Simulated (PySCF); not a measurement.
Distorted geometries of La(CH3)3

La(CH3)3 (singlet). PySCF 2.14.0, RKS r2SCAN, La def2-SVP with ECP46, C def2-SVP, H def2-SVP; non-relativistic Hamiltonian with scalar-relativistic core potentials where named; density fitting; no spin-orbit coupling. Relaxed geometry:

```xyz
13

La    0.0000    0.0000    1.0212
C     2.2730    0.0001   -0.0167
H     2.3487    0.7604   -0.8192
H     3.0934    0.2147    0.6985
H     2.5044   -0.9787   -0.4819
C    -1.1366    1.9684   -0.0167
H    -1.8329    1.6539   -0.8192
H    -1.7326    2.5716    0.6985
H    -0.4046    2.6582   -0.4819
C    -1.1364   -1.9685   -0.0167
H    -0.5158   -2.4143   -0.8192
H    -1.3608   -2.7863    0.6985
H    -2.0998   -1.6795   -0.4819
```

Task: Order these distorted geometries by energy above the relaxed one, lowest first.
A.
```xyz
13

La   -0.0885    0.0027    0.8778
C     2.4513   -0.0846    0.0963
H     2.4090    0.8715   -0.8250
H     3.1950    0.0174    0.6202
H     2.3820   -0.9105   -0.6656
C    -1.1751    2.0343    0.0128
H    -1.8528    1.5680   -0.7984
H    -1.5690    2.6867    0.8458
H    -0.4033    2.5879   -0.3398
C    -1.0439   -1.8271    0.0256
H    -0.4917   -2.5453   -0.8071
H    -1.5103   -2.6198    0.6534
H    -2.3027   -1.7814   -0.5326
```
B.
```xyz
13

La    0.0179    0.0260    1.0236
C     2.2501   -0.0431   -0.1142
H     2.3309    0.7819   -0.7822
H     3.1462    0.2632    0.7340
H     2.4958   -0.9734   -0.4938
C    -1.1358    1.9753   -0.0155
H    -1.8157    1.6248   -0.8046
H    -1.6966    2.5456    0.6952
H    -0.4042    2.6808   -0.4563
C    -1.1063   -1.9395   -0.0332
H    -0.4937   -2.4790   -0.8142
H    -1.4329   -2.8180    0.7166
H    -2.1557   -1.6447   -0.4922
```
C.
```xyz
13

La   -0.1246    0.0383    0.8799
C     2.3358   -0.0113    0.1390
H     2.2360    0.7768   -0.7263
H     2.9672    0.1824    0.5313
H     2.6773   -1.0987   -0.5633
C    -0.9689    1.9513    0.0154
H    -1.6090    1.6558   -1.0011
H    -1.7239    2.4122    0.8474
H    -0.3718    2.8312   -0.5642
C    -1.1893   -1.8847   -0.0815
H    -0.4102   -2.2601   -0.7751
H    -1.5527   -2.8431    1.0522
H    -2.2658   -1.7502   -0.5904
```

Result: B (0.71 eV), A (3.54 eV), C (7.00 eV).

Task: Which forces (eV/Å) act in the one that lies 0.71 eV up?

Result: 
```
La   0.10 -0.17 -0.02
C    1.15  2.49  4.59
H    0.13  0.80 -1.37
H   -2.20 -0.96 -1.91
H    0.83 -2.28 -1.32
C    1.00 -0.55 -0.53
H   -0.14  0.04 -0.20
H   -0.84  0.66  0.87
H   -0.03 -0.08 -0.15
C   -2.02 -1.55  0.46
H   -0.49  0.44  0.29
H    0.72  1.58 -1.15
H    1.80 -0.41  0.44
```
Forces carry noise of the integration grid, about 0.01 to 0.03 eV/Å.

No frequency check is given that shows the relaxed geometry to be a minimum.

Cost: 4 timed runs behind this (inputs of 13 atoms) took 9.5 s to 2.6 min of wall time each, on 2 threads of AMD EPYC 7R43 (Zen 3). The hosts were shared with other jobs.
